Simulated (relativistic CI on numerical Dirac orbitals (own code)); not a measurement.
# Ions with 74 electrons, W I to Ac XVI

Computed by Dirac-Coulomb-Breit CI, orbitals from a KLI potential per configuration, QED by a radiative potential, valence Slater integrals scaled by 0.9, P86 correlation energy added to each configuration (own radial code, finite nucleus).

CI space (outside the closed core [Kr] 4d10 4f14): 5s2 5p6 5d6, 5s2 5p6 5d4 6s2, 5s2 5p6 5d5 6s, 5s2 5p6 5d5 5f, 5s2 5p4 5d8, 5s 5p6 5d7, 5p6 5d8. Levels of other configurations are missing.

Energies above each ion's lowest level, in cm⁻¹. Levels are followed by their leading LS label, which can pass from one level to another where the coupling changes.

```tsv
Ion	5s2 5p6 5d6 5D_4	5s2 5p6 5d6 5D_3	5s2 5p6 5d6 5D_1	5s2 5p6 5d6 3G_5	5s2 5p6 5d6 3H_6
W I					
Hg VII	0.0	11559.0	15086.1	27682.5	28520.6
Tl VIII	0.0	14132.8	17976.5	30744.1	31667.4
Pb IX	0.0	16996.7	21136.4	34043.4	35055.9
Bi X	?	?	?	?	?
At XII	0.0	27435.3	32374.2	45585.6	46864.2
Rn XIII	0.0	31561.0	36744.9	50036.2	51399.4
Fr XIV	0.0	36024.3	41445.3	54810.9	56255.9
Ra XV	0.0	40834.5	46486.1	59922.4	61446.4
Ac XVI	0.0	46001.2	51877.9	65382.6	66982.8
```

(1) Fill in the row of Bi X.

In the calculation the lowest level changes from 5s2 5p6 5d5 6s 7S_3 to 5s2 5p6 5d6 5D_4 at Hg VII.

Between Z = 86 and 89 the energy of 5s2 5p6 5d6 5D_3 follows a local power law Z^11.0. For orientation: electrostatic splittings inside a shell grow about linearly with the screened charge, excitations that change n as its square, and fine structure as its fourth power; written in Z itself the exponents are larger, since the screened charge grows faster in proportion.

For W I NIST ASD gives another ground level, 5d4 6s2 5D0.

The members near neutrality are the least accurate: they can be off by several eV, miss lower levels of configurations outside the list, or start from a wrong lowest level.

## Answers

(1) 5s2 5p6 5d6 5D_4 0.0, 5s2 5p6 5d6 5D_3 20162.1, 5s2 5p6 5d6 5D_1 24581.1, 5s2 5p6 5d6 3G_5 37604.4, 5s2 5p6 5d6 3H_6 38707.0 (cm⁻¹).

Timing: 10 timed runs behind this needed 1 to 1.8 s of wall time each (median 1.1 s), on one thread (processor not recorded).
